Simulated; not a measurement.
The numbers below are computed, except where a source is named.
Hg3.25+, configuration [Xe] 4f14 5d(up 4.75, down 4) (fractional occupations, a model configuration).

Code: a radial shooting solver on a logarithmic mesh with Libxc functionals. Model: scalar-relativistic Kohn-Sham, PBEsol, spin-polarised, spherical densities, point nucleus.

Energy parts (eV):
total: -533738.95
kinetic: 599297.02
electron-nucleus: -1327080.65
Hartree: 203943.11
exchange-correlation: -9898.43

Orbitals (lengths in bohr, moments of r in powers of bohr; r(max) is where P^2 peaks; r(90%) holds 90 % of the orbital's charge):
orbital,occ.,eigenvalue (eV),r(90%),r(max)
1s up,1,-83197.89,0.0303,0.01022
1s down,1,-83197.89,0.0303,0.01022
2s up,1,-14777.32,0.109,0.05914
2s down,1,-14777.25,0.109,0.05914
2p up,3,-12747.53,0.103,0.04907
2p down,3,-12747.48,0.103,0.04907
3s up,1,-3535.928,0.265,0.1668
3s down,1,-3535.899,0.265,0.1668
3p up,3,-2949.650,0.272,0.1664
3p down,3,-2949.619,0.272,0.1664
3d up,5,-2333.185,0.256,0.1355
3d down,5,-2333.135,0.256,0.1355
4s up,1,-807.1806,0.572,0.3757
4s down,1,-807.1161,0.572,0.3757
4p up,3,-614.9853,0.617,0.3959
4p down,3,-614.9236,0.617,0.3959
4d up,5,-387.1512,0.669,0.4028
4d down,5,-387.0792,0.669,0.4028
5s up,1,-156.6460,1.28,0.8268
5s down,1,-156.2384,1.28,0.8264
4f up,7,-134.5039,0.772,0.3663
4f down,7,-134.4065,0.771,0.3663
5p up,3,-104.6877,1.49,0.9266
5p down,3,-104.1978,1.49,0.9259
5d up,4.75,-46.3615,2.06,1.144
5d down,4,-45.8239,2.07,1.143

The highest occupied level is 5d down at -45.824 eV. Spin moment in Bohr magnetons: 0.75. Summed over all electrons, <r^2> = 36.54 bohr^2, which gives a Langevin (diamagnetic) susceptibility term of -28.9 x 10^-6 cm^3/mol. The density falls to 0.001 e/bohr^3 at r = 3.19 bohr.

The calculation behind this took 0.29 s of wall time on one thread (processor not recorded).
